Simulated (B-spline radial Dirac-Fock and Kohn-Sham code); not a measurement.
## The L2-M45M45 Auger spectrum of Cm

System: atomic curium in the configuration 1s2 2s2 2p6 3s2 3p6 3d10 4s2 4p6 4d10 4f14 5s2 5p6 5d10 5f7 6s2 6p6 6d1 7s2.

Input of the calculation (task.json; shells as n, l, electrons):

```json
{"items": [{
  "Z": 96,
  "q": 0,
  "cfg": [[1, 0, 2], [2, 0, 2], [2, 1, 6], [3, 0, 2], [3, 1, 6], [3, 2, 10], [4, 0, 2], [4, 1, 6], [4, 2, 10], [4, 3, 14], [5, 0, 2], [5, 1, 6], [5, 2, 10], [5, 3, 7], [6, 0, 2], [6, 1, 6], [6, 2, 1], [7, 0, 2]],
  "A": 247,
  "rrms": 5.8153,
  "do": ["binding", "quiet", "double"]
}]}
```

Run with: `python xray_run.py task.json out`

The computed values come from a radial atomic solver: ΔSCF Dirac-Fock with Breit, self-energy and vacuum polarisation, finite nucleus, configuration average. The two-hole levels come from diagonalising the Coulomb interaction among the jj configurations; intensities are independent-particle Coulomb rates. Kinetic energies are from the vacuum level. No correlation. Open outer shells are spectators and are not coupled to the holes.

```
kinetic energy (eV)  J  leading jj holes (weight)  leading LS term (weight)  intensity (%)
            15056.5  0                M4M4 (1.00)                ³P0 (0.55)            1.8
            15088.6  2                M4M4 (1.00)                ³F2 (0.64)           17.7
            15292.1  4                M4M5 (1.00)                ¹G4 (0.83)           67.5
            15293.2  1                M4M5 (1.00)                ³P1 (1.00)            1.0
            15299.3  2                M4M5 (1.00)                ³P2 (0.51)            1.3
            15312.4  3                M4M5 (1.00)                ³F3 (1.00)            8.3
            15486.2  0                M5M5 (1.00)                ¹S0 (0.55)            0.2
            15513.6  2                M5M5 (1.00)                ¹D2 (0.49)            1.6
            15525.0  4                M5M5 (1.00)                ³F4 (0.83)            0.7
```

The strongest line, by its leading LS label ¹G4, lies at 15292.1 eV. The mean weight of the leading component is 1.00 in jj and 0.71 in LS coupling, so jj labels describe these levels better.
